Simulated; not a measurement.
Ionisation ladder of actinium, from Ac XLV to Ac LXVI. Each ion is in the ground configuration listed by NIST, and IE = E(next ion) - E(this ion). All-electron calculation, Dirac Kohn-Sham, PBE, spin-unpolarised, spherical densities, finite nucleus; open shells fill j = l - 1/2 first; Fermi nuclear charge, rms radius 5.6697 fm. Program: a radial shooting solver on a logarithmic mesh with Libxc functionals.

[
 {"species": "Ac XLV", "configuration": "[Kr] 4d9", "E (hartree)": "-24537.1468", "IE, Delta-SCF (eV)": "2366.9", "-e(HOMO) (eV)": "2332.9", "HOMO": "4d5/2", "<r> HOMO (bohr)": "0.336", "IE, NIST (eV)": "2362", "kind": "theory", "error (eV)": "+4.9"},
 {"species": "Ac XLVI", "configuration": "[Kr] 4d8", "E (hartree)": "-24450.1641", "IE, Delta-SCF (eV)": "2435.3", "-e(HOMO) (eV)": "2401.0", "HOMO": "4d5/2", "<r> HOMO (bohr)": "0.334", "IE, NIST (eV)": "2430", "kind": "theory", "error (eV)": "+5.3"},
 {"species": "Ac XLVII", "configuration": "[Kr] 4d7", "E (hartree)": "-24360.6696", "IE, Delta-SCF (eV)": "2504.2", "-e(HOMO) (eV)": "2469.6", "HOMO": "4d5/2", "<r> HOMO (bohr)": "0.331", "IE, NIST (eV)": "2503", "kind": "theory", "error (eV)": "+1.2"},
 {"species": "Ac XLVIII", "configuration": "[Kr] 4d6", "E (hartree)": "-24268.6424", "IE, Delta-SCF (eV)": "2573.7", "-e(HOMO) (eV)": "2538.8", "HOMO": "4d5/2", "<r> HOMO (bohr)": "0.330", "IE, NIST (eV)": "2572", "kind": "theory", "error (eV)": "+1.7"},
 {"species": "Ac XLIX", "configuration": "[Kr] 4d5", "E (hartree)": "-24174.0621", "IE, Delta-SCF (eV)": "2643.7", "-e(HOMO) (eV)": "2608.6", "HOMO": "4d5/2", "<r> HOMO (bohr)": "0.328", "IE, NIST (eV)": "2639", "kind": "theory", "error (eV)": "+4.7"},
 {"species": "Ac L", "configuration": "[Kr] 4d4", "E (hartree)": "-24076.9084", "IE, Delta-SCF (eV)": "2765.7", "-e(HOMO) (eV)": "2729.6", "HOMO": "4d3/2", "<r> HOMO (bohr)": "0.319", "IE, NIST (eV)": "2762", "kind": "theory", "error (eV)": "+3.7"},
 {"species": "Ac LI", "configuration": "[Kr] 4d3", "E (hartree)": "-23975.2707", "IE, Delta-SCF (eV)": "2838.3", "-e(HOMO) (eV)": "2801.9", "HOMO": "4d3/2", "<r> HOMO (bohr)": "0.317", "IE, NIST (eV)": "2833", "kind": "theory", "error (eV)": "+5.3"},
 {"species": "Ac LII", "configuration": "[Kr] 4d2", "E (hartree)": "-23870.9659", "IE, Delta-SCF (eV)": "2911.4", "-e(HOMO) (eV)": "2874.7", "HOMO": "4d3/2", "<r> HOMO (bohr)": "0.315", "IE, NIST (eV)": "2908", "kind": "theory", "error (eV)": "+3.4"},
 {"species": "Ac LIII", "configuration": "[Kr] 4d1", "E (hartree)": "-23763.9746", "IE, Delta-SCF (eV)": "2985.0", "-e(HOMO) (eV)": "2948.1", "HOMO": "4d3/2", "<r> HOMO (bohr)": "0.313", "IE, NIST (eV)": "2980", "kind": "theory", "error (eV)": "+5.0"},
 {"species": "Ac LIV", "configuration": "[Kr]", "E (hartree)": "-23654.2777", "IE, Delta-SCF (eV)": "3270.3", "-e(HOMO) (eV)": "3234.9", "HOMO": "4p3/2", "<r> HOMO (bohr)": "0.325", "IE, NIST (eV)": "3264", "kind": "theory", "error (eV)": "+6.3"},
 {"species": "Ac LV", "configuration": "[Ar] 3d10 4s2 4p5", "E (hartree)": "-23534.0964", "IE, Delta-SCF (eV)": "3341.3", "-e(HOMO) (eV)": "3305.8", "HOMO": "4p3/2", "<r> HOMO (bohr)": "0.324", "IE, NIST (eV)": "3334", "kind": "theory", "error (eV)": "+7.3"},
 {"species": "Ac LVI", "configuration": "[Ar] 3d10 4s2 4p4", "E (hartree)": "-23411.3046", "IE, Delta-SCF (eV)": "3412.6", "-e(HOMO) (eV)": "3376.9", "HOMO": "4p3/2", "<r> HOMO (bohr)": "0.322", "IE, NIST (eV)": "3409", "kind": "theory", "error (eV)": "+3.6"},
 {"species": "Ac LVII", "configuration": "[Ar] 3d10 4s2 4p3", "E (hartree)": "-23285.8953", "IE, Delta-SCF (eV)": "3483.9", "-e(HOMO) (eV)": "3448.2", "HOMO": "4p3/2", "<r> HOMO (bohr)": "0.321", "IE, NIST (eV)": "3479", "kind": "theory", "error (eV)": "+4.9"},
 {"species": "Ac LVIII", "configuration": "[Ar] 3d10 4s2 4p2", "E (hartree)": "-23157.8635", "IE, Delta-SCF (eV)": "3825.9", "-e(HOMO) (eV)": "3787.2", "HOMO": "4p1/2", "<r> HOMO (bohr)": "0.296", "IE, NIST (eV)": "3811", "kind": "theory", "error (eV)": "+14.9"},
 {"species": "Ac LIX", "configuration": "[Ar] 3d10 4s2 4p1", "E (hartree)": "-23017.2644", "IE, Delta-SCF (eV)": "3903.4", "-e(HOMO) (eV)": "3864.6", "HOMO": "4p1/2", "<r> HOMO (bohr)": "0.295", "IE, NIST (eV)": "3893", "kind": "theory", "error (eV)": "+10.4"},
 {"species": "Ac LX", "configuration": "[Ar] 3d10 4s2", "E (hartree)": "-22873.8155", "IE, Delta-SCF (eV)": "4114.6", "-e(HOMO) (eV)": "4076.5", "HOMO": "4s1/2", "<r> HOMO (bohr)": "0.299", "IE, NIST (eV)": "4093", "kind": "theory", "error (eV)": "+21.6"},
 {"species": "Ac LXI", "configuration": "[Ar] 3d10 4s1", "E (hartree)": "-22722.6056", "IE, Delta-SCF (eV)": "4191.4", "-e(HOMO) (eV)": "4152.9", "HOMO": "4s1/2", "<r> HOMO (bohr)": "0.298", "IE, NIST (eV)": "4175", "kind": "semi-emp.", "error (eV)": "+16.4"},
 {"species": "Ac LXII", "configuration": "[Ar] 3d10", "E (hartree)": "-22568.5755", "IE, Delta-SCF (eV)": "6769.8", "-e(HOMO) (eV)": "6688.3", "HOMO": "3d5/2", "<r> HOMO (bohr)": "0.141", "IE, NIST (eV)": "6767", "kind": "theory", "error (eV)": "+2.8"},
 {"species": "Ac LXIII", "configuration": "[Ar] 3d9", "E (hartree)": "-22319.7911", "IE, Delta-SCF (eV)": "6933.7", "-e(HOMO) (eV)": "6851.5", "HOMO": "3d5/2", "<r> HOMO (bohr)": "0.140", "IE, NIST (eV)": "6923", "kind": "theory", "error (eV)": "+10.7"},
 {"species": "Ac LXIV", "configuration": "[Ar] 3d8", "E (hartree)": "-22064.9839", "IE, Delta-SCF (eV)": "7099.0", "-e(HOMO) (eV)": "7016.1", "HOMO": "3d5/2", "<r> HOMO (bohr)": "0.139", "IE, NIST (eV)": "7088", "kind": "theory", "error (eV)": "+11.0"},
 {"species": "Ac LXV", "configuration": "[Ar] 3d7", "E (hartree)": "-21804.1013", "IE, Delta-SCF (eV)": "7265.7", "-e(HOMO) (eV)": "7182.1", "HOMO": "3d5/2", "<r> HOMO (bohr)": "0.139", "IE, NIST (eV)": "7265", "kind": "theory", "error (eV)": "+0.7"},
 {"species": "Ac LXVI", "configuration": "[Ar] 3d6", "E (hartree)": "-21537.0918", "IE, Delta-SCF (eV)": "7433.8", "-e(HOMO) (eV)": "7349.5", "HOMO": "3d5/2", "<r> HOMO (bohr)": "0.138", "IE, NIST (eV)": "7430", "kind": "theory", "error (eV)": "+3.8"}
]

Reference values: NIST Atomic Spectra Database (exp. = measured, semi-emp. = semi-empirical, theory = theoretical value adopted there). The ionisation energy per charge of the ion left behind rises most, in proportion, at Ac LXII ([Ar] 3d10), from 68.711 to 109.19 eV. Spin polarisation and multiplet splitting are left out, so open shells lie too high by an amount that depends on their filling.

Beside tabulated values, note that spin-unpolarised runs miss the spin-polarisation part of the exchange energy of open shells.

Run times: 23 timed runs behind this needed 0.07 to 0.11 s of wall time each (median 0.09 s), on one thread (processor not recorded).
